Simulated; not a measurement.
**Telling isomers of C3H5KZn apart by their spectra**

These gas-phase data were calculated for one isomer of C3H5KZn at PBE0-D3(BJ)/def2-SVP (harmonic, unscaled wavenumbers; equilibrium rotational constants with average atomic masses):

- rotational constants: 19.43, 0.5931, 0.5776 GHz
- all wavenumbers above 1500 cm⁻¹: 3145, 3100, 3075, 3073, 3027, 1685

Candidates:

(1) `C/C=[CH]/[Zn][K]`, a singlet
(2) `C/C=[CH]\[Zn][K]`, a singlet
(3) `C=[C](C)[Zn][K]`, a singlet

Assign the data to one candidate and say why. Where the bands don't settle it, estimate the moments of inertia from typical bond lengths.

Candidate (1). The rotational constants decide: (2) would give 7.675, 0.7316, 0.6707 GHz; (3) would give 9.746, 0.733, 0.6846 GHz.

The same quantities for all candidates:

|  | rotational constants (GHz) | wavenumbers above 1500 cm⁻¹ | E above the lowest, PBE0-D3(BJ)/def2-SVP (kcal/mol) |
| --- | --- | --- | --- |
| (1) | 19.43, 0.5931, 0.5776 | 3145, 3100, 3075, 3073, 3027, 1685 | 0.2 |
| (2) | 7.675, 0.7316, 0.6707 | 3127, 3102, 3101, 3060, 3024, 1684 | 0.0 |
| (3) | 9.746, 0.733, 0.6846 | 3155, 3097, 3090, 3061, 3002, 1678 | 0.7 |

Harmonic stretches to hydrogen usually lie a few per cent above observed fundamentals. Programs: an electronic-structure code.

Time and hardware: 6 timed runs behind this (inputs of 10 atoms) needed 43 s to 3 min of wall time each (median 1.9 min), on 2 threads of Arm Neoverse V1. Launch command: `dft run input.yaml --threads 2 --pin off --max-ram 4350MiB --events-out events.jsonl --progress --plain --runs-dir runs`. The hosts were shared with other jobs. The program was a development build.
